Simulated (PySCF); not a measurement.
Isomers of C7H5NS.

All values: PBE0/def2-SVPD (PySCF) at GFN2-xTB geometries, gas phase, one conformer each. Core orbitals are frozen in the response; Δα² is half the sum of the squared differences of the principal polarisabilities.

Question: Rank by dipole moment, highest first.
A. `[N:1]#[C:2]/[CH:3]=[CH:4]/[c:5]1[cH:6][cH:7][cH:8][s:9]1` with C3–C4–C5–C6 0°
B. `[S:1]=[C:2]=[CH:3][c:4]1[cH:5][cH:6][n:7][cH:8][cH:9]1` with C2–C3–C4–C5 0°
C. benzothiazole (`c1ccc2scnc2c1`)
D. `c1ccc2sncc2c1` (1,2-benzisothiazole)

Answer: A (5.72 D), D (2.73 D), B (2.33 D), C (1.28 D).

Question: Rank by HOMO–LUMO gap, highest first.
A. benzothiazole, `c1ccc2scnc2c1`
B. `c1cc2ccsc2cn1`
C. `[N:1]#[C:2]/[CH:3]=[CH:4]/[c:5]1[cH:6][cH:7][cH:8][s:9]1` with C3–C4–C5–C6 0°
D. `[S:1]=[C:2]=[CH:3][c:4]1[cH:5][cH:6][n:7][cH:8][cH:9]1` with C2–C3–C4–C5 0°

Answer: A (5.82 eV), B (5.48 eV), C (4.50 eV), D (3.90 eV).

All values together:

```tsv
SMILES	μ (D)	HOMO (eV)	LUMO (eV)	α (Å³)	Δα (Å³)
c1ccc2sncc2c1	2.73	-6.80	-1.42	15.07	10.38
c1cc2ccsc2cn1	2.80	-6.83	-1.35	15.12	10.56
c1ccc2scnc2c1	1.28	-7.01	-1.18	15.17	10.77
N#C/C=C/c1cccs1	5.72	-6.89	-2.39	17.31	17.59
S=C=Cc1ccncc1	2.33	-6.61	-2.71	17.30	16.45
```

Conformers: `[N:1]#[C:2]/[CH:3]=[CH:4]/[c:5]1[cH:6][cH:7][cH:8][s:9]1` with C3–C4–C5–C6 0°; `[S:1]=[C:2]=[CH:3][c:4]1[cH:5][cH:6][n:7][cH:8][cH:9]1` with C2–C3–C4–C5 0°.

Time and hardware: 5 timed runs behind this (TDDFT PBE0/def2-SVPD; inputs of 14 atoms) needed 40 to 57 s of wall time each (median 43 s), on one thread of Arm Neoverse V2 or Intel Xeon at 2.7 GHz (where recorded). Some hosts were shared with other jobs, which can slow a run.
